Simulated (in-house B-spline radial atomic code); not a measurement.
Inner levels of tennessine as electrons are removed. A shift is the extra binding of the orbital against the neutral atom ([Rn] 5f14 6d10 7s2 7p5). Computed with an all-electron radial atomic-structure program (B-spline basis): non-relativistic Hartree-Fock, average of the configuration, point nuclei.

For ions that NIST doesn't list, the configuration is carried over from the isoelectronic series.

This level leaves out relativity, spin-orbit splitting included, which matters for heavy ions.

```tsv
ion	configuration	shift of 2p (eV)	shift of 1s (eV)	shift of 3p (eV)	radius of 2p (bohr)	radius of 1s (bohr)	radius of 3p (bohr)	Σ<r²> (bohr²)	change of density at nucleus (bohr⁻³)
Ts84+	[Ar] 3d10 4s2 4p3	6038.54	6121.45	5668.3	0.044938	0.012903	0.12026	0.59853	1669.51
Ts85+	[Ar] 3d10 4s2 4p2	6179.65	6274.74	5790.82	0.04493	0.012902	0.12017	0.53437	1856.48
Ts86+	[Ar] 3d10 4s2 4p1	?	?	?	?	?	?	?	?
Ts87+	[Ar] 3d10 4s2	6464.31	6584.22	6037.61	0.044914	0.012902	0.11998	0.40816	2235.51
Ts88+	[Ar] 3d10 4s1	6602.63	6732.36	6159.44	0.044906	0.012902	0.11989	0.34345	-3189.87
Ts89+	[Ar] 3d10	6741.66	6881.35	6281.8	0.044899	0.012902	0.11981	0.2794	-8687.49
Ts90+	[Ar] 3d9	?	?	?	?	?	?	?	?
Ts91+	[Ar] 3d8	7295.92	7464.39	6685.38	0.044837	0.012902	0.11899	0.25144	-7959.78
Ts92+	[Ar] 3d7	7575.96	7759.35	6888.93	0.044806	0.012901	0.11859	0.23781	-7590.13
Ts93+	[Ar] 3d6	?	?	?	?	?	?	?	?
Ts94+	[Ar] 3d5	8141.86	8356.13	7299.53	0.044741	0.012901	0.11779	0.21125	-6839.28
Ts95+	[Ar] 3d4	8427.7	8657.95	7506.59	0.044708	0.012901	0.1174	0.1983	-6458.04
Ts96+	[Ar] 3d3	8715.47	8962.06	7714.81	0.044675	0.012901	0.117	0.18556	-6072.95
Ts97+	[Ar] 3d2	9005.16	9268.46	7924.2	0.044641	0.012901	0.11661	0.17304	-5683.99
Ts98+	[Ar] 3d1	9296.76	9577.14	8134.76	0.044607	0.012901	0.11622	0.16072	-5291.14
Ts99+	[Ne] 3s2 3p6	9590.28	9888.11	8346.48	0.044572	0.012901	0.11584	0.14861	-4894.44
Ts100+	[Ne] 3s2 3p5	9855.27	10193.2	8547.42	0.044567	0.0129	0.11549	0.13255	-4479.23
Ts101+	[Ne] 3s2 3p4	10121.6	10500	8749.19	0.044539	0.012899	0.11517	0.11667	-4060.8
```

Fill in the row of Ts86+.

shift of 2p (eV): 6321.58; shift of 1s (eV): 6429; shift of 3p (eV): 5913.92; radius of 2p (bohr): 0.044922; radius of 1s (bohr): 0.012902; radius of 3p (bohr): 0.12007; Σ<r²> (bohr²): 0.47091; change of density at nucleus (bohr⁻³): 2045.16.

Fill in the row of Ts90+.

shift of 2p (eV): 7017.82; shift of 1s (eV): 7171.72; shift of 3p (eV): 6483; radius of 2p (bohr): 0.044868; radius of 1s (bohr): 0.012902; radius of 3p (bohr): 0.1194; Σ<r²> (bohr²): 0.2653; change of density at nucleus (bohr⁻³): -8325.56.

Fill in the row of Ts93+.

shift of 2p (eV): 7857.94; shift of 1s (eV): 8056.59; shift of 3p (eV): 7093.65; radius of 2p (bohr): 0.044773; radius of 1s (bohr): 0.012901; radius of 3p (bohr): 0.11819; Σ<r²> (bohr²): 0.22442; change of density at nucleus (bohr⁻³): -7216.64.

Timing: 19 timed runs behind this took 0.02 to 0.22 s of wall time each (median 0.05 s), on one thread (processor not recorded).
